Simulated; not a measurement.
Consider the cleavage of the Si–Ge bond: `CO[SiH2][GeH3]` + `[OH][GeH3]` → `CO[SiH2][O][GeH3]` + GeH₄.

Computed with an electronic-structure code on PBE0-D4/def2-TZVP structures; ΔE is electronic, products minus reactants. CBS: MP2 limit from def2 TZ/QZ plus the TZ coupled-cluster correction, frozen cores. For Ge outer-core shells are correlated without core-valence functions, which leaves a few kJ/mol of doubt a bond. Scalar relativity is left out up to krypton. Each species was taken in one conformer, which may not be the lowest.

`CO[SiH2][GeH3]`:

```xyz
12

C    -0.044   -1.431   -1.395
O    -0.932   -1.138   -0.342
Si   -0.462   -0.362    1.031
Ge    0.336    1.847    0.603
H    -0.591   -1.990   -2.156
H     0.352   -0.517   -1.854
H     0.799   -2.042   -1.053
H    -1.659   -0.319    1.905
H     0.624   -1.126    1.714
H     1.579    1.838   -0.306
H     0.734    2.523    1.927
H    -0.737    2.716   -0.076
```

`[OH][GeH3]`:

Cartesian coordinates in Å:
```
O 0.058 0.168 1.360
Ge -0.165 -0.151 -0.379
H 0.821 0.721 1.540
H -1.413 -1.035 -0.445
H 1.072 -0.879 -0.942
H -0.373 1.176 -1.135
```

`CO[SiH2][O][GeH3]`:

Cartesian coordinates in Å:
```
C -0.486 2.248 0.031
O 0.125 0.982 0.104
Si -0.399 -0.237 1.071
O 0.363 -1.588 0.600
Ge 0.952 -2.102 -1.001
H -0.289 2.838 0.933
H -0.071 2.781 -0.826
H -1.571 2.167 -0.102
H -0.062 0.020 2.495
H -1.877 -0.354 0.916
H 1.177 -3.614 -0.873
H -0.123 -1.782 -2.051
H 2.261 -1.359 -1.297
```

GeH₄:

```xyz
5

Ge    0.000    0.000    0.000
H    -0.344    0.693   -1.325
H     1.191    0.712    0.655
H     0.365   -1.465   -0.269
H    -1.212    0.061    0.939
```

```
            species  SCS-MP2/def2-TZVPP energy (Eh)
   `CO[SiH2][GeH3]`                     -2482.57356
       `[OH][GeH3]`                     -2153.10641
`CO[SiH2][O][GeH3]`                     -2557.77303
               GeH₄                     -2077.95497
```

Question: Work out ΔE.

Answer: ΔE = (-2557.77303) + (-2077.95497) − (-2482.57356) − (-2153.10641) = -0.04803 Eh = -126.1 kJ/mol. CCSD(T)/CBS gives -115.9 kJ/mol.

Largest T1 diagnostic among the species: 0.012.

In def2-TZVPP, CCSD(T) changes the Hartree–Fock value by +23.8 kJ/mol (the triples alone add +2.8 kJ/mol) and MP2 changes it by +20.3 kJ/mol. From PBE to PBE0 (25 % exact exchange), in def2-TZVPP and without D4, ΔE moves by −9.5 kJ/mol.

Wall-clock times of runs on species here (5 to 13 atoms): PBE0-D4/def2-TZVPP single point (4 runs), 0.4 to 3.7 s each on 2 to 4 threads, plus one NVIDIA H100 GPU for one of the runs; CCSD(T)/def2-TZVPP single point (4 runs), 2.5 s to 3.8 min each on 2 to 4 threads, plus one NVIDIA H100 GPU for one of the runs; PBE0-D4/def2-TZVP vibrational analysis (3 runs), 11 s to 2.8 min each on 2 to 4 threads; PBE0-D4/def2-TZVP relaxation (4 runs), 2.2 to 44 s each on 2 to 4 threads, plus one NVIDIA H100 GPU for one of the runs. They ran on various AMD EPYC, Arm Neoverse and Intel Xeon processors (where recorded). Some hosts and some GPUs were shared with other jobs. The program was a development build.
